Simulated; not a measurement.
Input:

Input:
```yaml
crystal:
  periodic: [false, false, false]
  atoms:
    - {symbol: Si, position_ang: [-0.04756189, -0.95901857, 0.27984017]}
    - {symbol: Cl, position_ang: [1.73900744, 0.36591280, -0.03557094]}
    - {symbol: Cl, position_ang: [-1.69804253, 0.50996005, -0.12608197]}
    - {symbol: H, position_ang: [-0.03053696, -1.46357839, -1.16966282]}
basis:
  gaussian:
    orbitals: 6-31G*
total_charge: -1
magnetization: {spin_polarized: false}
correlation: {method: ccsd_t, electrons: outside_noble_gas}
```

Problem. Predict the final energy.

Solution. -1208.95115 Eh (CCSD(T)/6-31G*).
